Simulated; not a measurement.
Reactions of `[F][In]([Cl])[Cl]`.

Gas-phase electronic energies from the program, PBE0-D4/def2-TZVP geometries. CCSD(T)/CBS adds triple-zeta CCSD(T) − MP2 to the extrapolated MP2 energy (def2 sets, frozen cores). This one scheme is used for every species. Functionals use def2-TZVPP. Elements past krypton have def2 core potentials. For Ge, In, Se outer-core shells are correlated without core-valence functions, which leaves a few kJ/mol of doubt a bond. Scalar relativity is left out up to krypton. One conformer a species, not always the lowest.

```csv
reaction,CCSD(T)/CBS(def2) (eV)
`[F][In]([Cl])[Cl]` + dimethylamine → `C[N](C)[In]([Cl])[Cl]` + H–F,0.24
`[F][In]([Cl])[Cl]` + H₂Se → `[Cl][In]([Cl])[SeH]` + H–F,-0.76
`[F][In]([Cl])[Cl]` + `CO[SiH2]SC` → `C[S][In]([Cl])[Cl]` + `CO[SiH2]F`,-1.34
`[F][In]([Cl])[Cl]` + `O[B-]1(Cl)OC=CC=[O+]1` → `[F][In-]1([Cl])[O]C=CC=[O+]1` + `OB(Cl)Cl`,0.08
`[F][In]([Cl])[Cl]` + acetylene → `C#[C][In]([Cl])[Cl]` + H–F,?
`[F][In]([Cl])[Cl]` + `F[CH2][GeH3]` → `[F][In]([Cl])[GeH3]` + `FCCl`,?
`[F][In]([Cl])[Cl]` + H–F → `[F][In]([F])[Cl]` + HCl,0.68
`[F][In]([Cl])[Cl]` + `O=C/C=C\O` → `[F][In-]1([Cl])[O]C=CC=[O+]1` + HCl,-0.39
```

Task: Fill in the missing values. (An estimate is asked.)

Result: the program gave: `[F][In]([Cl])[Cl]` + acetylene → `C#[C][In]([Cl])[Cl]` + H–F: +0.17 eV; `[F][In]([Cl])[Cl]` + `F[CH2][GeH3]` → `[F][In]([Cl])[GeH3]` + `FCCl`: +0.54 eV.

Largest T1 diagnostic: 0.018, for `O=C/C=C\O`.

Wall-clock times of runs on species here (2 to 13 atoms): PBE0-D4/def2-TZVPP single point (20 runs), 0.15 to 12 s each on 2 to 8 threads, plus one NVIDIA H100 GPU for 3 of the runs; PBE0-D4/def2-TZVP vibrational analysis (20 runs), 1.2 s to 2.8 min each on 2 to 8 threads, plus one NVIDIA H100 GPU for 3 of the runs. They ran on various AMD EPYC and Arm Neoverse processors (where recorded). Some hosts and some GPUs were shared, so the times are rough. The program was a development build.
